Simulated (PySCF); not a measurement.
Compound: Hf(boratabenzene)Cl3, C5H6BCl3Hf (singlet state).
Z-matrix (Å and degrees, PBE0-D3(BJ)/def2-SVP geometry), rows numbered from 1:
```
Hf
B   1  2.7119
C   2  1.5216  1   69.38
C   3  1.4052  1   73.64  2  -128.04
C   4  1.4080  1   73.19  3  -130.47
C   5  1.4152  1   75.04  4  -128.21
C   6  1.3985  1   75.26  5  -130.26
H   2  1.2051  1  123.48  3  -116.98
H   3  1.0944  1  120.29  2   120.75
H   4  1.0943  1  120.38  3   116.71
H   5  1.0913  1  120.71  4   116.20
H   6  1.0947  1  120.31  5   112.39
H   7  1.0946  1  120.65  2  -119.91
Cl  1  2.3471  2  109.90  3    42.46
Cl  1  2.3538  2  141.53  3  -108.20
Cl  1  2.3402  2   85.58  3   146.54
```

Computed at PBE0/pcSseg-1 (def2-TZVP on Hf) (PySCF, non-relativistic but for the core potentials past Kr), with Q(11B) = 0.04059 b, Q(35Cl) = −0.0817 b: B2, 11B (I = 3/2): χzz = 3.634 MHz, η = 0.087; Cl14, 35Cl (I = 3/2): χzz = -12.48 MHz, η = 0.450; Cl15, 35Cl (I = 3/2): χzz = -14.36 MHz, η = 0.534; Cl16, 35Cl (I = 3/2): χzz = -13.27 MHz, η = 0.417.

Where would the pure quadrupole (NQR) lines of 11B at B2 fall for the rigid, isolated species?

From ν = (|χ|/2)√(1 + η²/3): ν = 1.819 MHz (boron bonded to 2 C, Hf and H).

Where would the pure quadrupole (NQR) lines of 35Cl at Cl14 fall for the rigid, isolated species?

From ν = (|χ|/2)√(1 + η²/3): ν = 6.449 MHz (chlorine bonded to Hf). For 37Cl the ratio of quadrupole moments, 0.7881, gives 5.083 MHz.

Find the zero-field quadrupole resonance frequencies of 35Cl at Cl15.

From ν = (|χ|/2)√(1 + η²/3): ν = 7.513 MHz (chlorine bonded to Hf). For 37Cl the ratio of quadrupole moments, 0.7881, gives 5.921 MHz.

Find the zero-field quadrupole resonance frequencies of 35Cl at Cl16.

From ν = (|χ|/2)√(1 + η²/3): ν = 6.825 MHz (chlorine bonded to Hf). For 37Cl the ratio of quadrupole moments, 0.7881, gives 5.379 MHz.

In a crystal, neighbours and librations shift these lines. Atoms past krypton carry effective core potentials; spin–orbit coupling is left out. With so small a basis the couplings can be 20 % off.

These values come from a run that also computed NMR shieldings. The run took 76 s wall (grids of density and orbitals included) on one thread, Arm Neoverse V1 (aarch64) (shared host), and the process peaked at 1.4 GiB of memory.
